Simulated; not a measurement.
AlEt3 adduct: PBE-D4/def2-TZVP single points on relaxed structures, gas phase. Binding counts from free atoms in the multiplicity of their measured ground term, without zero-point energy. The structures are stationary points that may keep the symmetry of their start.

```tsv
species	atoms	state	geometry	HOMO (eV)	LUMO (eV)	gap (eV)	binding per atom (eV)	point group (within 0.1 Å)
Al(PH3)Et3 (C6H18AlP)	26	singlet	r2SCAN-D4/def2-SVP	-5.33	-1.11	4.22	3.80	C3
Al(CNMe)Et3 (C8H18AlN)	28	singlet	PBE0-D4/def2-SVP	-4.96	-1.84	3.13	4.11	–
Al(SeMe2)Et3 (C8H21AlSe)	31	singlet	PBE-D4/def2-SVP	-5.17	-1.33	3.84	3.92	–
Al(NHMe2)Et3 (C8H22AlN)	32	singlet	PBE-D4/def2-SVP	-5.02	-0.52	4.50	3.98	–
Al(NMe3)Et3 (C9H24AlN)	35	singlet	PBE-D4/def2-SVP	-5.02	-0.23	4.79	4.00	–
Al(NH2tBu)Et3 (C10H26AlN)	38	singlet	PBE-D4/def2-SVP	-4.98	-0.77	4.21	4.05	–
```

The gap (eV) runs from 3.13 (Al(CNMe)Et3) to 4.79 (Al(NMe3)Et3).

Run times: 20 of the runs behind this (inputs of 26 to 38 atoms) took 4.9 s to 5 min of wall time each (median 32 s), on 4 to 6 threads of various AMD EPYC, Arm Neoverse and Intel Xeon processors. The hosts were shared, so the times are rough. The program was a development build.
